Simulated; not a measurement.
Reaction (redistribution): `N[SiH2]B(F)F` + `FCS[SiH3]` → `N[SiH2]CS[SiH3]` + boron trifluoride

Program: an electronic-structure code. Geometries: PBE0-D4/def2-TZVP. ΔE: electronic, gas phase. CCSD(T)/CBS is the MP2 limit (def2-TZVPP, def2-QZVPP) plus CCSD(T) − MP2 in def2-TZVPP, frozen cores. This one scheme is used for every species. Functionals use def2-TZVPP. One conformer a species, not always the lowest.

```
             level  ΔE (kJ/mol)
           ωB97M-V       -250.6
SCS-MP2/def2-TZVPP       -262.2
```

(1) What does CCSD(T)/CBS give? (An estimate is asked.)

Largest T1 diagnostic among the species: 0.013.

Answers

(1) The program gave: -256.0 kJ/mol. The listed levels differ from it by 5.4, -6.2 kJ/mol.

The D4 term adds −9.0 kJ/mol with B3LYP and −5.0 kJ/mol with PBE0; it sums over pairs of atoms, weighted by their polarisabilities, and B3LYP, whose exchange is more repulsive, gets the larger term. From PBE to PBE0 (25 % exact exchange), in def2-TZVPP and without D4, ΔE moves by −14.9 kJ/mol.

B3LYP here is the variant with VWN-RPA as its local correlation; programs differ in this.

CCSD(T)/CBS has its own doubt, a few kJ/mol and more with outer-core shells, so smaller differences from it don't rank the levels.

Wall times of runs on species here: PBE0-D4/def2-TZVP vibrational analysis (3 runs), 5.5 s to 2.3 min each. They ran on 2 to 4 threads of various AMD EPYC, Arm Neoverse and Intel Xeon processors. Shared hosts; development build.
